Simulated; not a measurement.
Coupled-cluster diagnostics for MnO2⁺ (the lowest singlet isomer of a short search).

Geometry of the singlet (PBE0-D4/def2-TZVP):

Cartesian coordinates in Å:
```
Mn -0.969 -0.066 -0.417
O 0.410 0.686 0.277
O 0.559 -0.619 0.139
```

Correlated methods freeze 7 core orbitals; core or outer-core shells of Mn are correlated, in sets that lack core-valence functions. In CCSD on the charge 1 triplet the largest single amplitude is 0.19, so its Hartree–Fock determinant may place the open shell otherwise than the density functionals do. The structure holds one bond between oxygen atoms, so isomers without such links may lie far lower. The geometry of the singlet was relaxed on an unsound state (restricted singlet, unstable towards broken spin symmetry). The geometry of the triplet was relaxed on an unsound state (⟨S²⟩ 3.10, where a pure state has 2.00). The geometry of the quintet was relaxed on an unsound state (⟨S²⟩ 6.96, where a pure state has 6.00). The structure comes from a short search, and lower isomers may exist.

Geometry of the charge 1 triplet (PBE0-D4/def2-TZVP):

```xyz
3

Mn   -0.7609    0.7689    0.0590
O    -0.0589   -0.8372    0.2040
O     0.8198    0.0683   -0.2630
```

Geometry of the charge 1 quintet (PBE0-D4/def2-TZVP):

Cartesian coordinates in Å:
```
Mn -0.562 -0.690 -0.832
O -0.291 0.633 0.563
O 0.852 0.057 0.269
```

Q: Estimate the CCSD(T) correlation energy, the shares of MP2 and (T), T1 and the reference's ⟨S²⟩ for: charge 1, singlet, own geometry in def2-TZVPP; charge 1, triplet, own geometry in def2-TZVPP; charge 1, quintet, own geometry in def2-TZVPP; and the rough time on 4 threads of Intel Xeon on a shared host.

A: 
```json
{"state": "charge 1, singlet, own geometry", "basis": "def2-TZVPP", "correlation (eV)": "-30.200", "MP2 share (%)": "94.9", "(T) share (%)": "6.4", "T1": "0.092", "⟨S²⟩ (pure)": "0.00 (0.00)", "wall time": "16 s", "remarks": "flagged by the program, large T1 (0.092), restricted SCF unstable"}
{"state": "charge 1, triplet, own geometry", "basis": "def2-TZVPP", "correlation (eV)": "-26.837", "MP2 share (%)": "93.3", "(T) share (%)": "4.5", "T1": "0.065", "⟨S²⟩ (pure)": "3.72 (2.00)", "wall time": "18 s", "remarks": "large T1 (0.065), spin-contaminated (⟨S²⟩ 3.72)"}
{"state": "charge 1, quintet, own geometry", "basis": "def2-TZVPP", "correlation (eV)": "-25.013", "MP2 share (%)": "95.6", "(T) share (%)": "3.5", "T1": "0.029", "⟨S²⟩ (pure)": "7.03 (6.00)", "wall time": "9 s", "remarks": "spin-contaminated (⟨S²⟩ 7.03)"}
```
Customary marks for T1 are 0.02 (closed shells), 0.045 (open shells) and about 0.05 (3d metals). T1 exceeds 0.02 in 3 of 3 rows and 0.045 in 2; the higher it lies, the less the single-reference result can be trusted.
